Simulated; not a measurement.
Reactions of `N[B]([GeH3])CF`.

Computed with an electronic-structure code on PBE0-D4/def2-TZVP structures; ΔE is electronic, products minus reactants. CCSD(T)/CBS adds triple-zeta CCSD(T) − MP2 to the extrapolated MP2 energy (def2 sets, frozen cores). This one scheme is used for every species, atoms too. DFT in def2-TZVPP. Open shells (•) are unrestricted, without spin–orbit coupling. Spin–orbit coupling would lower the free atoms: a little for B, C, F; clearly for Ge. Elements past krypton have def2 core potentials. Bonds to As, Ge, Te are less sure, by a few kJ/mol each and by 10 to 20 or more in all where they break to atoms, as the def2 sets lack core-valence functions. Scalar relativity is left out up to krypton. One conformer a species, not always the lowest.

```csv
reaction,CCSD(T)/CBS(def2) (kJ/mol)
`N[B]([GeH3])CF` + `C=C[SiH2]S` → `C=C[SiH2][S][GeH3]` + `NBCF`,-68
`N[B]([GeH3])CF` → B• + C• + F• + Ge• + 7 H• + N•,4147
`N[B]([GeH3])CF` + H₂Te → `FC[TeH]` + `N[BH][GeH3]`,32
`N[B]([GeH3])CF` + `F[Si](F)(F)[SiH3]` → `F[Si](F)(F)[GeH3]` + `NB([SiH3])CF`,-13
`N[B]([GeH3])CF` + SiH₄ → `N[B]([SiH3])[GeH3]` + fluoromethane,?
`N[B]([GeH3])CF` + SiH₄ → `NB([SiH3])CF` + GeH₄,2
`N[B]([GeH3])CF` + `CSS[SiH3]` → `N[B]([SiH3])[GeH3]` + `CSSCF`,?
`N[B]([GeH3])CF` → `NBCF` + `[GeH2]`,155
`N[B]([GeH3])CF` + `C=C[SiH](Cl)Cl` → `Cl[SiH](Cl)[GeH3]` + `C=CB(N)CF`,?
`N[B]([GeH3])CF` + `O[AsH2]` → `NBCF` + `O[AsH][GeH3]`,-47
```

(1) Fill in the missing values. (Estimate.)

Largest T1 diagnostic: 0.014, for B•.

Results:

(1) Computed: `N[B]([GeH3])CF` + SiH₄ → `N[B]([SiH3])[GeH3]` + fluoromethane: +6.3 kJ/mol; `N[B]([GeH3])CF` + `CSS[SiH3]` → `N[B]([SiH3])[GeH3]` + `CSSCF`: +90.3 kJ/mol; `N[B]([GeH3])CF` + `C=C[SiH](Cl)Cl` → `Cl[SiH](Cl)[GeH3]` + `C=CB(N)CF`: -14.8 kJ/mol.

Wall times of runs on species here (3 to 13 atoms): PBE0-D4/def2-TZVPP single point (22 runs), 0.25 to 4.7 s each on 2 to 4 threads, plus one NVIDIA H100 GPU for one of the runs; CCSD(T)/def2-TZVPP single point (22 runs), 0.75 s to 7.4 min each on 2 to 4 threads, plus one NVIDIA H100 GPU for one of the runs. They ran on various AMD EPYC, Arm Neoverse and Intel Xeon processors (where recorded). Some hosts and some GPUs were shared, so the times are rough. The program was a development build.
